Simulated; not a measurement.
Reactions of `OB(F)[SiH2]Br`.

Gas-phase electronic energies from the program, PBE0-D4/def2-TZVP geometries. CCSD(T)/CBS adds triple-zeta CCSD(T) − MP2 to the extrapolated MP2 energy (def2 sets, frozen cores). This one scheme is used for every species. Functionals use def2-TZVPP. B3LYP here is the variant with VWN-RPA as its local correlation; programs differ in this. Elements past krypton have def2 core potentials. For Br, Sn outer-core shells are correlated without core-valence functions, which leaves a few kJ/mol of doubt a bond. Scalar relativity is left out up to krypton. One conformer a species, not always the lowest.

```csv
reaction,CCSD(T)/CBS(def2) (eV)
`OB(F)[SiH2]Br` + `C[O][SnH2][Br]` → `CO[SiH2]B(O)F` + `[Br][SnH2][Br]`,-0.75
`OB(F)[SiH2]Br` + CH₃OH → `COB(O)F` + `[SiH3]Br`,-1.48
`OB(F)[SiH2]Br` + `OCF` → `OC[SiH2]Br` + `OB(F)F`,-1.95
`OB(F)[SiH2]Br` + `[NH2][AlH2]` → `OB(F)[NH][AlH2]` + `[SiH3]Br`,?
`OB(F)[SiH2]Br` + `[F][AlH][NH][SiH3]` → `[SiH3]N[SiH2]Br` + `O[B](F)[AlH][F]`,?
`OB(F)[SiH2]Br` + `C=N` → `C=N[SiH2]Br` + `OBF`,-0.61
```

**Question.** Fill in the missing values. (An estimate is asked.)

**Answer.** The program gave: `OB(F)[SiH2]Br` + `[NH2][AlH2]` → `OB(F)[NH][AlH2]` + `[SiH3]Br`: -1.17 eV; `OB(F)[SiH2]Br` + `[F][AlH][NH][SiH3]` → `[SiH3]N[SiH2]Br` + `O[B](F)[AlH][F]`: +0.54 eV.

Largest T1 diagnostic: 0.014, for `O[B](F)[AlH][F]`.

Wall-clock times of runs on species here (5 to 12 atoms): PBE0-D4/def2-TZVPP single point (18 runs), 0.75 to 6 s each; PBE0-D4/def2-TZVP vibrational analysis (17 runs), 11 s to 2.8 min each. They ran on 2 to 4 threads of various AMD EPYC, Arm Neoverse and Intel Xeon processors (where recorded). Some hosts were shared with other jobs. The program was a development build.
